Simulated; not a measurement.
CH6FNOSi, SMILES `CO[SiH](N)F`, relaxed with RKS PBE-D4/def2-SVP in the Gaussian-basis code of the program from a rough embedded geometry. The force threshold is 0.03 eV/Å; the program also tests the step.

Charge 0, multiplicity 1.

Start:

```xyz
11

C     1.677    0.392   -0.025
O     0.357    0.671    0.154
Si   -0.659   -0.599    0.180
N    -2.243    0.073   -0.042
F    -0.441   -1.474   -1.155
H     1.959   -0.059   -0.995
H     2.115   -0.228    0.775
H     2.265    1.362   -0.025
H    -0.553   -1.446    1.396
H    -2.216    0.865    0.643
H    -2.262    0.443   -0.905
```

(1) By how much does the energy fall, and how many steps does the optimiser take? (An estimate is asked.)

(2) Which bonds change most? (Estimate.)

(3) Give the relaxed structure. (Estimate.)

## Answers

(1) The calculation gave: 15.66 kcal/mol, in 25 steps, 5 of them rejected.

(2) The program gave: N4–H11 from 0.939 to 1.021 Å; C1–O2 from 1.360 to 1.417 Å; O2–Si3 from 1.627 to 1.665 Å; Si3–F5 from 1.610 to 1.648 Å.

(3) Computed: 
```xyz
11

C     1.886    0.383   -0.093
O     0.520    0.660    0.168
Si   -0.680   -0.494    0.216
N    -2.156    0.351    0.051
F    -0.333   -1.553   -0.998
H     2.014   -0.334   -0.934
H     2.398   -0.038    0.803
H     2.395    1.332   -0.360
H    -0.724   -1.321    1.461
H    -3.041   -0.066    0.341
H    -2.279    1.080   -0.654
```
